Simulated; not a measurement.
Reactions of C3H7FGe, SMILES `C[C]1(F)[CH2][GeH2]1`.

Isolated molecules relaxed with PBE0-D4/def2-TZVP; ΔE leaves out vibrations. CCSD(T)/CBS is the MP2 limit (def2-TZVPP, def2-QZVPP) plus CCSD(T) − MP2 in def2-TZVPP, frozen cores. This one scheme is used for every species, atoms too. Functionals use def2-TZVPP. B3LYP here is the variant with VWN-RPA as its local correlation; programs differ in this. Open shells (•) are unrestricted, without spin–orbit coupling. Spin–orbit coupling would lower the free atoms: a little for C, F; clearly for Ge. For Ge outer-core shells are correlated without core-valence functions, so the limit isn't a true one: a few kJ/mol of doubt a bond, and 10 to 20 or more in all where bonds break to atoms. Scalar relativity is left out up to krypton. One conformer a species, not always the lowest.

```
                                                   reaction  ωB97X-V (kJ/mol)  PBE-D4 (kJ/mol)  B3LYP-D4 (kJ/mol)
                 `C[C]1(F)[CH2][GeH2]1` → `C[CH](C)[Ge][F]`              -207             -204               -228
               `C[C]1(F)[CH2][GeH2]1` → `C/[C]([GeH3])=C\F`               -57              -50                -68
`C[C]1(F)[CH2][GeH2]1` + NH₃ → `N[C]1(F)[CH2][GeH2]1` + CH₄                -5               -7                 -7
   `C[C]1(F)[CH2][GeH2]1` + H₂ → `C[CH]1[CH2][GeH2]1` + H–F               -89              -86                -89
`C[C]1(F)[CH2][GeH2]1` + H₂O → `O[C]1(F)[CH2][GeH2]1` + CH₄                10                6                  8
           `C[C]1(F)[CH2][GeH2]1` → `[F][GeH]1[CH2]C[CH2]1`              -205             -188               -197
           `C[C]1(F)[CH2][GeH2]1` → `F[C@H]1C[C@@H]1[GeH3]`               -26               -9                -16
            `C[C]1(F)[CH2][GeH2]1` → 3 C• + F• + Ge• + 7 H•              4350             4432               4321
```

(1) Give the CCSD(T)/CBS values in the same order. (Estimate.)

Largest T1 diagnostic: 0.013, for `C[CH](C)[Ge][F]`.

Results:

(1) Computed: -212, -55, 3, -105, 23, -204, -10, 4346 kJ/mol.

Wall-clock times of runs on species here (2 to 12 atoms): CCSD(T)/def2-QZVPP single point (5 runs), 0.15 to 10 s each on 2 threads; PBE-D4/def2-TZVPP single point (13 runs), 0.1 to 3.3 s each on 2 to 4 threads; PBE0-D4/def2-TZVPP single point (13 runs), 0.05 to 4 s each on 2 to 4 threads; wB97X-V/def2-TZVPP single point (13 runs), 0.15 to 11 s each on 2 to 4 threads; PBE0-D4/def2-TZVP relaxation (13 runs), 0.15 to 83 s each on 2 to 4 threads; CCSD(T)/def2-TZVPP single point (13 runs), 0.1 s to 6.5 min each on 2 to 4 threads. They ran on various AMD EPYC, Arm Neoverse and Intel Xeon processors (where recorded). Some hosts were shared with other jobs. The program was a development build.
